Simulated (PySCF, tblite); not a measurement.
C7H14GeO.
Atom-mapped SMILES: `[CH:1]#[C:2][CH2:3][C:4]([CH3:5])([CH3:6])[CH2:7][O:8][GeH3:9]` (hydrogens: H10 on C1; H11, H12 on C3; H13, H14, H15 on C5; H16, H17, H18 on C6; H19, H20 on C7; H21, H22, H23 on Ge9)

Jobs on this species (23 atoms, 96 electrons) with PySCF (density fitting) and tblite. Hardware of each: one thread of an Arm Neoverse N1, on a shared host. The host was shared with other jobs, so the times are rough.

| level and settings | work | basis functions | SCF cycles | wall time |
| --- | --- | --- | --- | --- |
| GFN2-xTB | Hessian by finite differences | – | – | – |
| PBE0/pcSseg-1 | shieldings, charges and field gradients, density and orbital grids written | 247 | 13 | 2.5 min |
| GFN2-xTB | L-BFGS relaxation | – | – | – |

Task: Fill in the missing figures.

Result: 
